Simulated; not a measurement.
Species: C₁₀H₈N₂, SMILES `c1cc(-c2ccncc2)ccn1` (C–C–C–C torsion 34°) (charge 0, multiplicity 1).

Question: Give a relaxed geometry from B3LYP-D3(BJ)/def2-SVP run with an electronic-structure code.

Answer: Several could match; the one computed here: the end point of this relaxation, one of several conformers (outside a Z-matrix the atoms follow the SMILES, hydrogens last).
Bonded distances (Å): C1–C2 1.396, C1–N12 1.335, C1–H13 1.096, C2–C3 1.404, C2–H14 1.092, C3–C4 1.482, C3–C10 1.404, C4–C5 1.404, C4–C9 1.404, C5–C6 1.396, C5–H15 1.092, C6–N7 1.335, C6–H16 1.096, N7–C8 1.335, C8–C9 1.396, C8–H17 1.096, C9–H18 1.092, C10–C11 1.396, C10–H19 1.092, C11–N12 1.335, C11–H20 1.096. Bond angles (°): C2–C1–N12 123.7, C2–C1–H13 119.8, N12–C1–H13 116.6, C1–C2–C3 119.3, C1–C2–H14 119.9, C3–C2–H14 120.8, C2–C3–C4 121.6, C2–C3–C10 116.9, C4–C3–C10 121.6, C3–C4–C5 121.6, C3–C4–C9 121.6, C5–C4–C9 116.9, C4–C5–C6 119.3, C4–C5–H15 120.8, C6–C5–H15 119.9, C5–C6–N7 123.7, C5–C6–H16 119.8, N7–C6–H16 116.6, C6–N7–C8 117.3, N7–C8–C9 123.7, N7–C8–H17 116.6, C9–C8–H17 119.8, C4–C9–C8 119.3, C4–C9–H18 120.8, C8–C9–H18 119.9, C3–C10–C11 119.3, C3–C10–H19 120.8, C11–C10–H19 119.9, C10–C11–N12 123.7, C10–C11–H20 119.8, N12–C11–H20 116.6, C1–N12–C11 117.3.
